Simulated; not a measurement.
Reactions of CH6BBrSi (`C[SiH2]BBr`).

Gas-phase electronic energies from the program, PBE0-D4/def2-TZVP geometries. CCSD(T)/CBS is the MP2 limit (def2-TZVPP, def2-QZVPP) plus CCSD(T) − MP2 in def2-TZVPP, frozen cores. This one scheme is used for every species. Functionals use def2-TZVPP. For Br outer-core shells are correlated without core-valence functions, which leaves a few kJ/mol of doubt a bond. Scalar relativity is left out up to krypton. One conformer a species, not always the lowest. Close contacts that the SMILES don't draw, and that count in the energies: Cl···B 2.17 Å in `C[SiH2]BCCl`.

| reaction | ωB97X-V (kcal/mol) | PBE0-D4 (kcal/mol) | r2SCAN-D4 (kcal/mol) |
| --- | --- | --- | --- |
| `C[SiH2]BBr` + `COCCCl` → `COBBr` + `C[SiH2]CCCl` | -53.9 | -53.8 | -55.3 |
| `C[SiH2]BBr` + H₂ → `B[SiH2]C` + HBr | 17.7 | 19.3 | 20.2 |
| `C[SiH2]BBr` + `[NH2][AlH2]` → `C[SiH2]B[NH][AlH2]` + HBr | -6.1 | -6.1 | -5.3 |
| `C[SiH2]BBr` + `S=C=CCl` → `S=C=CBBr` + `C[SiH2]Cl` | -63.8 | -64.1 | -67.0 |
| `C[SiH2]BBr` + `OC(F)(F)Cl` → `C[SiH2]C(O)(F)F` + `ClBBr` | -35.9 | -34.8 | -36.0 |
| `C[SiH2]BBr` + `ClC[SiH2]Br` → `C[SiH2]BCl` + `BrC[SiH2]Br` | -5.8 | -5.7 | -6.0 |
| `C[SiH2]BBr` + `FB(Cl)CCl` → `C[SiH2]BCCl` + `FB(Cl)Br` | 3.4 | 1.8 | 1.7 |
| `C[SiH2]BBr` + `FC(Br)Br` → `C[SiH2]C(F)Br` + `BrBBr` | -35.6 | -35.1 | -35.9 |
| `C[SiH2]BBr` + HCl → `ClBBr` + `C[SiH3]` | -25.1 | -24.4 | -25.8 |
| `C[SiH2]BBr` + `FB[SiH3]` → `FBBr` + `C[SiH2]B[SiH3]` | -1.7 | -2.3 | -2.8 |

Q: Give the CCSD(T)/CBS values in the same order. (An estimate is asked.)

A: The calculation gave: -54.9, 19.6, -5.1, -64.4, -36.7, -5.4, 3.3, -36.8, -24.4, -1.4 kcal/mol.

Largest T1 diagnostic: 0.015, for `S=C=CCl`.

Wall times of runs on species here (2 to 14 atoms): PBE0-D4/def2-TZVPP single point (29 runs), 0.05 to 8.1 s each; PBE0-D4/def2-TZVP vibrational analysis (19 runs), 0.15 s to 2.5 min each. They ran on 2 to 4 threads of various AMD EPYC, Arm Neoverse and Intel Xeon processors (where recorded). Some hosts were shared, so the times are rough. The program was a development build.
